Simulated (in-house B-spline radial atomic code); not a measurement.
A calculation on the gallium ion Ga⁷⁺: its settings, and results tabulated from the run. Method: scalar-relativistic (X2C) BHandHLYP, spin-polarised, spherical fractional occupations, Fermi nucleus of rms radius 3.9973 fm. Calculated with an all-electron radial atomic-structure program (B-spline basis).

Command:
```bash
python run_scf.py task.json out
```
Settings (nuclear radius in fm, mass in u):
```
Z                31
configuration    [Ar] 3d6
hamiltonian      x2c
method           bhandhlyp
spin_polarised   True
nucleus          fermi
rms_radius       3.9973
atomic_mass      68.92557
speed_of_light   137.035999084
```

Output (hartree, bohr):
```
 radial grid: 64 intervals, B-splines of order 8, outer radius 8.961 bohr

 iter        energy (Eh)    residual
    1       -1903.028031    1.23e+00
    2       -1921.229804    7.03e-01
    3       -1926.180400    2.01e-01
    4       -1926.661418    5.59e-02
    5       -1926.688736    2.66e-02
    6       -1926.698517    1.12e-03
    7       -1926.698530    4.14e-05
    8       -1926.698530    6.10e-06
    9       -1926.698530    4.12e-07
   10       -1926.698530    1.15e-08

 total energy                     -1926.69853
 kinetic                            1965.3827
 electron-nucleus                  -4515.5216
 Hartree                             694.7435
 exact exchange                      -34.9195
 exchange-correlation                -36.3836

 orbital      occ     eigenvalue          <r>       <r^2>       <1/r>       r_max
 1s up      1.000      -385.3965    0.0482208   0.0031412     31.8899     0.03136
 1s down    1.000      -385.3953    0.0482197  0.00314101     31.8903     0.03136
 2s up      1.000       -53.7162     0.217264   0.0557479     6.95111      0.1823
 2s down    1.000       -53.5215     0.216722   0.0554425     6.96877      0.1821
 2p up      3.000       -47.4358     0.190727   0.0445978     6.71749      0.1465
 2p down    3.000       -47.2602     0.190028    0.044223     6.73575      0.1462
 3s up      1.000       -11.4727     0.624442    0.446809     2.29866      0.5545
 3s down    1.000       -11.1039     0.628422    0.452699     2.27705      0.5557
 3p up      3.000        -9.5089      0.63671    0.471801     2.15777      0.5529
 3p down    3.000        -9.0871     0.643231    0.481867     2.12944       0.555
 3d up      5.000        -6.3074     0.645444    0.502725     1.92224      0.4968
 3d down    1.000        -5.5048      0.67352    0.552183     1.86004      0.5085
```


Caution: exact exchange at fractional occupations of open shells leaves self-interaction of up to several eV.

One-electron X2C: radii and densities carry no picture-change correction, so inner-shell <1/r> comes out high (for 1s by about 2 % at Z = 33, 5 % at 54, 10 % at 75, 30 % at 118) and <r> low.

Cost: the calculation behind this took 0.14 s of wall time on one thread (processor not recorded).
